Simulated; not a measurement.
The numbers below are computed, except where a source is named.
Spin polarisation of the 5f8 shell in the berkelium ion Bk3+. Start: [Rn] 5f(up 4, down 4); electrons of 5f are moved from spin down to spin up, other shells keep equal spins. Code: a radial shooting solver on a logarithmic mesh with Libxc functionals. Model: scalar-relativistic Kohn-Sham, PBE, spin-polarised, spherical densities, finite nucleus; Fermi nuclear charge, rms radius of each element as measured or else 0.836 A^(1/3) + 0.57 fm.

moment (Bohr magnetons),E - E(0) (eV),e(5f up) (eV),e(5f down) (eV),6p down minus up (eV),6s down minus up (eV)
0,0.000,-31.816,-31.816,0.000,0.000
1,-0.149,-32.103,-31.509,0.397,0.549
2,-0.595,-32.371,-31.182,0.795,1.098
3,-1.339,-32.620,-30.834,1.194,1.650
4,-2.381,-32.850,-30.466,1.596,2.205
5,-3.724,-33.060,-30.076,2.001,2.764
6,-5.366,-33.250,-29.663,2.411,3.328

At moment 6 the spin-polarisation energy is -5.366 eV and the 5f exchange splitting 3.588 eV, that is 0.598 eV per Bohr magneton; E = -I m^2/4 would give I = 0.596 eV.

Run times: 7 timed runs behind this took 0.25 to 0.26 s of wall time each (median 0.25 s), on one thread (processor not recorded).
